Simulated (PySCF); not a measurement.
Method: PySCF with M06-2X/def2-TZVP // B3LYP-D3(BJ)/def2-SVP. Isolated molecules, 0 K electronic values unless said otherwise. One relaxed conformer stands for a flexible species; it need not be the lowest. Excitations are Tamm–Dancoff values on a coarser integration grid. The basis has no diffuse functions, so Rydberg states are missing or too high.

Reference species (SMILES): `Bc1ccccn1` (neutral, multiplicity 1).

```json
{
 "HOMO–LUMO gap": "7.32 eV",
 "S1 excitation (TDA)": "3.81 eV"
}
```

Changed species: `Bc1cccnc1`.

Q: What does the change do to the HOMO–LUMO gap and S1 excitation (TDA)?

A: the HOMO–LUMO gap goes up by 0.17 eV, to 7.49 eV; the S1 excitation (TDA) rises by 0.43 eV, to 4.24 eV.
